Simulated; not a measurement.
Question: Name a neutral molecule of B, C, O, Si and H with LUMO energy (PBE0/def2-TZVPP) between -0.65 and -0.35 eV and size of the dipole moment (ωB97M-V/def2-TZVPP) between 1.40 and 1.70 D (PBE0-D4/def2-TZVP geometry).

Answer: `BOC[SiH3]` (-0.48 eV, 1.49 D); `BO[SiH2]C` (-0.52 eV, 1.52 D); `CC1([SiH3])BO1` (-0.59 eV, 1.47 D); `BOC(C)[SiH3]` (-0.45 eV, 1.60 D); `BOC[SiH2]C` (-0.39 eV, 1.41 D). Other molecules can fit too; these were computed, each in one conformer that needn't be the lowest.

Wall-clock times of runs on species here: PBE0-D4/def2-TZVP vibrational analysis (3 runs), 63 s to 3.7 min each. They ran on 2 to 4 threads of AMD EPYC 9R45 or Arm Neoverse V1 (where recorded). Some shared hosts; development build.
